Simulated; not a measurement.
Computed with an electronic-structure code on PBE0-D4/def2-TZVP structures; ΔE is electronic, products minus reactants. CCSD(T)/CBS adds triple-zeta CCSD(T) − MP2 to the extrapolated MP2 energy (def2 sets, frozen cores). This one scheme is used for every species. DFT in def2-TZVPP. HSE06 is defined as in plane-wave codes. For Br outer-core shells are correlated without core-valence functions, which leaves a few kJ/mol of doubt a bond. Scalar relativity is left out up to krypton. One conformer a species, not always the lowest.

Consider the ligand exchange at the Si–N bond: `C=N[SiH2]Br` + HBr → `Br[SiH2]Br` + `C=N`.

`C=N[SiH2]Br`:

```xyz
8

C    -1.195    0.497   -0.844
N    -0.799   -0.380   -0.032
Si    0.758   -0.319    0.730
Br    1.935   -2.055    0.024
H    -0.601    1.372   -1.152
H    -2.190    0.418   -1.297
H     1.518    0.912    0.380
H     0.575   -0.446    2.191
```

HBr:

```xyz
2

Br    0.075    0.093    0.700
H    -0.075   -0.093   -0.700
```

`Br[SiH2]Br`:

```xyz
5

Br    1.188    0.592    1.645
Si    0.062   -0.110   -0.119
Br   -1.959    0.775   -0.160
H    -0.074   -1.577   -0.032
H     0.783    0.320   -1.333
```

`C=N`:

```xyz
5

C     0.091   -0.122   -0.359
N    -0.328   -0.311    0.814
H     0.421    0.844   -0.759
H     0.137   -0.970   -1.045
H    -0.321    0.558    1.350
```

Question: Is it downhill or uphill in electronic energy at CCSD(T)/CBS, and by how much? (Estimate.)

Answer: Computed: Downhill: ΔE = -0.55 eV.

Question: What do these levels give: LDA (SPW92), PBE-D4, revPBE-D4, HSE06-D4, BHLYP-D4, PBE-QIDH, BHLYP, CAM-B3LYP, LC-ωPBE, HF/def2-QZVPP, HF/CBS(def2), MP2/CBS(def2)? (Estimate.)

Answer: Computed: LDA (SPW92) -0.49, PBE-D4 -0.56, revPBE-D4 -0.53, HSE06-D4 -0.57, BHLYP-D4 -0.51, PBE-QIDH -0.56, BHLYP -0.51, CAM-B3LYP -0.48, LC-ωPBE -0.55, HF/def2-QZVPP -0.51, HF/CBS(def2) -0.51, MP2/CBS(def2) -0.57 eV.

Question: What do rigid-rotor, harmonic-oscillator terms from PBE0-D4/def2-TZVP frequencies (298.15 K, 1 bar) make of the CCSD(T)/CBS value? (An estimate is asked.)

Answer: the program gave: ΔZPE = +0.12 eV, ΔH = -0.45 eV, ΔS = 11 J/(mol·K), ΔG = -0.48 eV.

Largest T1 diagnostic among the species: 0.012.

Leaving LDA and LC-ωPBE aside and taking each functional with its dispersion term where it has one, the values, not all of them listed here, spread over 0.10 eV, from HSE06-D4 to CAM-B3LYP-D4. LDA lies +0.08 eV from PBE without D4. At CCSD(T), def2-SVP lies +0.05 eV from the extrapolated value and def2-TZVPP +0.05 eV.

Wall times of runs on species here (2 to 8 atoms): revPBE-D4/def2-TZVPP single point (4 runs), 0.59 to 1.3 s each on 2 to 4 threads; PBE-D4/def2-TZVPP single point (4 runs), 0.55 to 1.6 s each on 2 to 4 threads; LC-wPBE/def2-TZVPP single point (3 runs), 0.55 to 1.8 s each on 2 to 4 threads; B3LYP-D4/def2-TZVPP single point (4 runs), 0.55 to 2.8 s each on 2 to 4 threads; MP2/def2-QZVPP single point (2 runs), 9.5 to 11 s each on 4 threads; PBE0-D4/def2-TZVP vibrational analysis (4 runs), 3.5 to 72 s each on 2 to 4 threads. They ran on various AMD EPYC and Arm Neoverse processors (where recorded). Some hosts were shared, so the times are rough. The program was a development build.
